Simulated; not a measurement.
Harmonic frequencies (cm⁻¹) at PBE0-D4/def2-TZVP from the program: 52, 64, 88, 136, 139, 184, 374, 594, 610, 711, 974, 986, 1356, 1466, 1471, 3077, 3167, 3180.

Each molecule was computed in one conformer, which needn't be the lowest.

Problem. Which molecule is it?
A. `[SiH3][O][InH][Br]`
B. `[SiH3][In]([Cl])[Cl]`
C. `C[S][In]([F])[F]`
D. `C[Se][In]([F])[F]`

Solution. C.

Wall-clock times of runs on species here: PBE0-D4/def2-TZVP vibrational analysis (4 runs), 1.7 to 2.6 min each. They ran on 4 threads of Arm Neoverse V1 or Arm Neoverse V2 (where recorded). Some shared hosts; development build.
